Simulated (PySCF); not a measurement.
**Electron correlation in Po (polonium, neutral)**

[Xe] 4f14 5d10 6s1 6p4 7s1, high-spin 5P determinant (an excited configuration). All numbers are calculated (PySCF 2.14, scalar relativity through the core potential, in aug-cc-pwCVDZ-PP with ECP60MDF (6s5p4d1f, 48 functions)). Frozen: 5s2 5p6 5d10; 6 electrons correlated.

```
  level  correlation energy (mhartree)
   CCSD                        -105.49
    (T)                         -14.04
CCSD(T)                        -119.53
```

Diagnostics: T1 = 0.023, D1 = 0.0530, largest double amplitude 0.490.

Problem. Is a single reference adequate?

Solution. Not fully. Spin-orbit coupling is strong in this species (close to jj coupling), so the high-spin LS determinant is a model state, not a physical level. The outer electron is Rydberg-like, and this basis confines it to a smaller radius and binds it less than a complete one would. A double-excitation amplitude exceeds 0.15, a sign of near-degeneracy.

Spin-orbit coupling is strong in this species, so the high-spin LS determinant is a model state.
